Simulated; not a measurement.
Relaxation of B3N (start arrangement: zigzag chain, atoms in the order B-B-N-B). Method: PBE-D3(BJ)/def2-TZVP, restricted.

Input:
```yaml
crystal:
  periodic: [false, false, false]
  atoms:
    - { symbol: B, position_ang: [-0.4089, 0.0, -2.1344] }
    - { symbol: B, position_ang: [0.4089, 0.0, -0.7115] }
    - { symbol: N, position_ang: [-0.4089, 0.0, 0.7115] }
    - { symbol: B, position_ang: [0.4089, 0.0, 2.1344] }
basis:
  gaussian: { orbitals: def2-TZVP }
hamiltonian:
  xc: pbe
  dispersion: d3bj
magnetization:
  spin_polarized: false
relax:
  f_tol: 0.004
  max_steps: 150
  escape_saddle: false
```

Output:

```
[...]
integrals: 0.03 GiB planned
662 factors; their error is unknown
mean field: 0.30 GiB planned
mean field evaluation 1: about -3494.6576 eV, gradient 6.9e1 eV
mean field evaluation 2: about -3321.9732 eV, gradient 1.8e2 eV
mean field evaluation 4: about -3445.7115 eV, gradient 1.1e2 eV
mean field evaluation 8: about -3505.6692 eV, gradient 6.5e-3 eV
mean field evaluation 16: about -3492.1219 eV, gradient 3.8e1 eV
mean field evaluation 32: about -3505.6579 eV, gradient 4.7e-1 eV
mean field evaluation 64: about -3502.7551 eV, gradient 2.2e0 eV
mean field -3505.66203018 eV, -128.8307033861 hartree, gradient 2.5e-5 eV, S^2 0.000000; 6 other end points of the search recorded, 0 dependent functions left out
the calculation of the forces begins
reference -3505.66206889 eV, -128.8307048085 hartree; 11, 11 occupied and 113, 113 virtual orbitals, 662 factors
relax step   1: F+E_penalty+E_count = -3505.74905498 eV  Δ(F+E_penalty+E_count) = +0.000e0 eV  max|allowed force component| = 7.754e0 eV/Å  Δτ_max = 0.0000 Å  (337 SCF iters, accepted)
these checks for a lower state are left out or cut short: starts, cluster_reference, orbital_swaps, neighbouring_geometries, increment
integrals: 0.03 GiB planned
662 factors; their error is unknown
mean field: 0.30 GiB planned
mean field -3507.79510873 eV, -128.9090925768 hartree, gradient 1.7e-5 eV, S^2 0.000000; 0 other end points of the search recorded, 0 dependent functions left out
the calculation of the forces begins
reference -3507.79514734 eV, -128.9090939957 hartree; 11, 11 occupied and 113, 113 virtual orbitals, 662 factors
relax step   2: F+E_penalty+E_count = -3507.88616840 eV  Δ(F+E_penalty+E_count) = -2.137e0 eV  max|allowed force component| = 3.856e0 eV/Å  Δτ_max = 0.1832 Å  (42 SCF iters, accepted)
these checks for a lower state are left out or cut short: starts, cluster_reference, orbital_swaps, neighbouring_geometries, increment
integrals: 0.03 GiB planned
662 factors; their error is unknown
mean field: 0.31 GiB planned
mean field evaluation 96: about -3507.8908 eV, gradient 4.3e-2 eV
mean field -3507.88172978 eV, -128.9122758417 hartree, gradient 1.2e-5 eV, S^2 0.000000; 0 other end points of the search recorded, 0 dependent functions left out
the calculation of the forces begins
reference -3507.88176812 eV, -128.9122772507 hartree; 11, 11 occupied and 113, 113 virtual orbitals, 662 factors
relax step   3: F+E_penalty+E_count = -3507.97317031 eV  Δ(F+E_penalty+E_count) = -8.700e-2 eV  max|allowed force component| = 6.751e0 eV/Å  Δτ_max = 0.1606 Å  (41 SCF iters, accepted)
these checks for a lower state are left out or cut short: starts, cluster_reference, orbital_swaps, neighbouring_geometries, increment
integrals: 0.03 GiB planned
662 factors; their error is unknown
mean field: 0.30 GiB planned
mean field -3508.39465883 eV, -128.9311256367 hartree, gradient 2.0e-5 eV, S^2 0.000000; 0 other end points of the search recorded, 0 dependent functions left out
the calculation of the forces begins
reference -3508.39469797 eV, -128.9311270750 hartree; 11, 11 occupied and 113, 113 virtual orbitals, 662 factors
relax step   4: F+E_penalty+E_count = -3508.48214896 eV  Δ(F+E_penalty+E_count) = -5.090e-1 eV  max|allowed force component| = 1.642e0 eV/Å  Δτ_max = 0.2000 Å  (41 SCF iters, accepted)
these checks for a lower state are left out or cut short: starts, cluster_reference, orbital_swaps, neighbouring_geometries, increment
integrals: 0.03 GiB planned
662 factors; their error is unknown
mean field: 0.30 GiB planned
mean field -3508.46117812 eV, -128.9335701756 hartree, gradient 1.7e-5 eV, S^2 0.000000; 0 other end points of the search recorded, 0 dependent functions left out
the calculation of the forces begins
reference -3508.46121723 eV, -128.9335716129 hartree; 11, 11 occupied and 113, 113 virtual orbitals, 662 factors
relax step   5: F+E_penalty+E_count = -3508.54805687 eV  Δ(F+E_penalty+E_count) = -6.591e-2 eV  max|allowed force component| = 5.508e-1 eV/Å  Δτ_max = 0.1666 Å  (42 SCF iters, accepted)
these checks for a lower state are left out or cut short: starts, cluster_reference, orbital_swaps, neighbouring_geometries, increment
integrals: 0.03 GiB planned
662 factors; their error is unknown
mean field: 0.30 GiB planned
mean field evaluation 128: about -3508.4658 eV, gradient 1.4e-5 eV
mean field -3508.46578002 eV, -128.9337392921 hartree, gradient 1.4e-5 eV, S^2 0.000000; 0 other end points of the search recorded, 0 dependent functions left out
the calculation of the forces begins
reference -3508.46581911 eV, -128.9337407289 hartree; 11, 11 occupied and 113, 113 virtual orbitals, 662 factors
relax step   6: F+E_penalty+E_count = -3508.55243020 eV  Δ(F+E_penalty+E_count) = -4.373e-3 eV  max|allowed force component| = 2.087e-1 eV/Å  Δτ_max = 0.0299 Å  (36 SCF iters, accepted)
these checks for a lower state are left out or cut short: starts, cluster_reference, orbital_swaps, neighbouring_geometries, increment
integrals: 0.03 GiB planned
662 factors; their error is unknown
mean field: 0.30 GiB planned
mean field -3508.46612905 eV, -128.9337521188 hartree, gradient 1.1e-5 eV, S^2 0.000000; 0 other end points of the search recorded, 0 dependent functions left out
the calculation of the forces begins
reference -3508.46616813 eV, -128.9337535550 hartree; 11, 11 occupied and 113, 113 virtual orbitals, 662 factors
relax step   7: F+E_penalty+E_count = -3508.55279222 eV  Δ(F+E_penalty+E_count) = -3.620e-4 eV  max|allowed force component| = 6.554e-2 eV/Å  Δτ_max = 0.0141 Å  (37 SCF iters, accepted)
these checks for a lower state are left out or cut short: starts, cluster_reference, orbital_swaps, neighbouring_geometries, increment
integrals: 0.03 GiB planned
662 factors; their error is unknown
mean field: 0.30 GiB planned
mean field -3508.46614944 eV, -128.9337528682 hartree, gradient 1.1e-5 eV, S^2 0.000000; 0 other end points of the search recorded, 0 dependent functions left out
the calculation of the forces begins
reference -3508.46618852 eV, -128.9337543043 hartree; 11, 11 occupied and 113, 113 virtual orbitals, 662 factors
relax step   8: F+E_penalty+E_count = -3508.55283583 eV  Δ(F+E_penalty+E_count) = -4.361e-5 eV  max|allowed force component| = 1.912e-3 eV/Å  Δτ_max = 0.0053 Å  (38 SCF iters, accepted)
integrals: 0.03 GiB planned
662 factors; their error is unknown
mean field: 0.30 GiB planned
mean field evaluation 160: about -3503.4880 eV, gradient 1.5e1 eV
mean field evaluation 192: about -3505.0453 eV, gradient 3.8e-1 eV
mean field -3508.46614944 eV, -128.9337528682 hartree, gradient 1.1e-5 eV, S^2 0.000000; 8 other end points of the search recorded, 0 dependent functions left out
the calculation of the forces begins
reference -3508.46618852 eV, -128.9337543043 hartree; 11, 11 occupied and 113, 113 virtual orbitals, 662 factors
Total energy: -3508.55287491 eV, -128.9369399703 hartree
Atom 0 at    -0.274710     0.000000    -2.286862 Å, force    -0.000137    -0.000000     0.000737 eV/Å
Atom 1 at    -0.011940    -0.000000    -0.520533 Å, force    -0.000449     0.000000     0.001912 eV/Å
Atom 2 at    -0.113240    -0.000000     0.762274 Å, force     0.001777    -0.000000    -0.001464 eV/Å
Atom 3 at     0.399890     0.000000     2.045121 Å, force    -0.001191     0.000000    -0.001186 eV/Å
Dipole moment:    -0.068267    -0.000000    -0.386499 e Å
```

Vibrations at the relaxed geometry, end of the output:

```
these checks for a lower state are left out or cut short: stability, starts, cluster_reference, orbital_swaps, neighbouring_geometries, increment
integrals: 0.03 GiB planned
662 factors; their error is unknown
mean field: 0.30 GiB planned
mean field -3508.46608550 eV, -128.9337505183 hartree, gradient 2.8e-6 eV, S^2 0.000000; 0 other end points of the search recorded, 0 dependent functions left out
the calculation of the forces begins
reference -3508.46612457 eV, -128.9337519542 hartree; 11, 11 occupied and 113, 113 virtual orbitals, 662 factors
Total energy: -3508.55287490 eV, -128.9369399699 hartree
Atom 0 at    -0.274710     0.000000    -2.286862 Å, force    -0.000138     0.000000     0.000736 eV/Å
Atom 1 at    -0.011940     0.000000    -0.520533 Å, force    -0.000448    -0.000000     0.001915 eV/Å
Atom 2 at    -0.113240     0.000000     0.762274 Å, force     0.001778     0.000000    -0.001467 eV/Å
Atom 3 at     0.399890     0.000000     2.045121 Å, force    -0.001191     0.000000    -0.001184 eV/Å
Dipole moment:    -0.068267     0.000000    -0.386499 e Å
Vibrations: 84.66 91.41 207.51 593.47 1131.34 1804.47 cm⁻¹, zero-point energy 0.242567 eV
```

Outcome: the network of the start is kept, and the end is planar, 3 bonds (2 B with 1 neighbour, 1 B with 2 neighbours, 1 N with 2 neighbours); minimum. The multiplicity was held at 1; other spin states were not compared, and one may lie lower. Another start of this set ends 8.72 kcal/mol lower at this level (B1=BN=B1; C2v). Bonds are judged by distance (1.2 times the sum of covalent radii, 1.32 for bridging hydrogen, 1.5 where pieces are held stiffly; atoms across a flat four-ring of two O, N, S or halogen bridges, and doubly bridged s-block atoms, are not joined).
